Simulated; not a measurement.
`[CH3][Al]([OH])[O][SiH3]` + `C[SiH2][SiH2]O` → `[CH3][Al]([CH3])[OH]` + `O[SiH2][SiH2]O[SiH3]`  (redistribution)

Computed with an electronic-structure code on PBE0-D4/def2-TZVP structures; ΔE is electronic, products minus reactants. CBS: MP2 limit from def2 TZ/QZ plus the TZ coupled-cluster correction, frozen cores. DFT in def2-TZVPP. B3LYP here is the variant with VWN-RPA as its local correlation; programs differ in this. One conformer a species, not always the lowest.

```
             level  ΔE (kcal/mol)  difference from CCSD(T)/CBS
         revPBE-D4           15.4                         -0.5
           PBE0-D4           15.9                          0.0
          B3LYP-D4           15.3                         -0.6
        r2SCANh-D4           16.5                          0.6
           ωB97X-V           15.8                         -0.1
               PBE           16.1                          0.2
           r2SCANh           16.6                          0.7
    MP2/def2-TZVPP           16.7                          0.8
SCS-MP2/def2-QZVPP           16.2                          0.3
     MP2/CBS(def2)           16.1                          0.2
       CCSD(T)/CBS           15.9                            0
```

Largest T1 diagnostic among the species: 0.012.

At CCSD(T), def2-SVP lies +3.5 kcal/mol from the extrapolated value and def2-TZVPP +0.6 kcal/mol. Leaving LDA and LC-ωPBE aside and taking each functional with its dispersion term where it has one, the values, not all of them listed here, spread over 1.8 kcal/mol, from BLYP-D4 to PBE-QIDH. LDA lies −0.7 kcal/mol from PBE without D4. The D4 term adds −1.0 kcal/mol with B3LYP and −0.6 kcal/mol with PBE0; it sums over pairs of atoms, weighted by their polarisabilities, and B3LYP, whose exchange is more repulsive, gets the larger term.

CCSD(T)/CBS has its own doubt, a few kJ/mol and more with outer-core shells, so smaller differences from it don't rank the levels.

Wall times of runs on species here (11 to 13 atoms): revPBE-D4/def2-TZVPP single point (4 runs), 1.8 to 4.5 s each; BLYP-D4/def2-TZVPP single point (4 runs), 2 to 4.6 s each; CCSD(T)/def2-SVP single point (4 runs), 3.5 to 8 s each; r2SCANh-D4/def2-TZVPP single point (4 runs), 3.9 to 11 s each; PBE0-D4/def2-TZVP relaxation (4 runs), 30 s to 3.7 min each; PBE0-D4/def2-TZVP vibrational analysis (4 runs), 2.2 to 4.7 min each. They ran on 2 to 4 threads of Arm Neoverse V1 or Intel Xeon at 2.6 GHz (where recorded). Some hosts were shared with other jobs. The program was a development build.
